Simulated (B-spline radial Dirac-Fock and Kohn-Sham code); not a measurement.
The computed values come from a B-spline atomic structure program: ΔSCF Dirac-Fock with Breit, self-energy and vacuum polarisation, finite nucleus, configuration average. Free atoms and ions in their tabulated ground configurations, energies from the vacuum level.

Task: Order these levels by binding energy, lowest first.
A. Te⁷⁺ 2p3/2
B. Er⁷⁺ 2p3/2
C. Po⁺ 3s
D. Ce³⁺ 2p3/2
E. Ti⁵⁺ 1s
F. Cm³⁺ 3p3/2

Result: C (4178.4 eV), A (4457.2 eV), F (4881.2 eV), E (5065.5 eV), D (5759.3 eV), B (8477.4 eV).
